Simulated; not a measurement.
Ti(SMe)F3 (CH₃F₃STi). Total charge 0; singlet. Geometry PBE0-D4/def2-SVP, basis def2-TZVP.

```xyz
9

Ti    0.969   -1.082    0.354
S    -0.153   -0.259   -1.415
C    -0.983    1.064   -0.458
H    -1.663    0.636    0.292
H    -1.567    1.659   -1.173
H    -0.246    1.719    0.028
F     1.936    0.206    1.005
F     1.910   -2.424   -0.189
F    -0.204   -1.519    1.557
```

```csv
run,HOMO (eV),LUMO (eV)
A,-6.55,-3.74
B,-10.53,1.42
C,-8.88,-1.69
D,-7.56,-3.08
E,-7.78,-2.80
F,-6.83,-3.69
```

B3LYP takes the VWN-RPA correlation.

**Question.** The runs used B3LYP, BHLYP, HF, PBE, PBE0, r2SCAN. Estimate which is which.

**Answer.** A PBE (0 % exact exchange); B HF (100 % exact exchange); C BHLYP (50 % exact exchange); D B3LYP (20 % exact exchange); E PBE0 (25 % exact exchange); F r2SCAN (0 % exact exchange). Exact exchange lowers occupied and raises empty levels; among semilocal functionals meta-GGAs tend to open the gap a little, and such runs are hard to tell apart. The gap grows from 2.81 eV (PBE) to 11.95 eV (HF).

Time and hardware: 6 timed runs behind this (inputs of 9 atoms) took 3.8 to 6.5 s of wall time each (median 5.5 s), on 2 threads of AMD EPYC 7R13. Of these: PBE0-D4/def2-TZVP single point, 5.5 s. The hosts were shared, and the program was a development build.
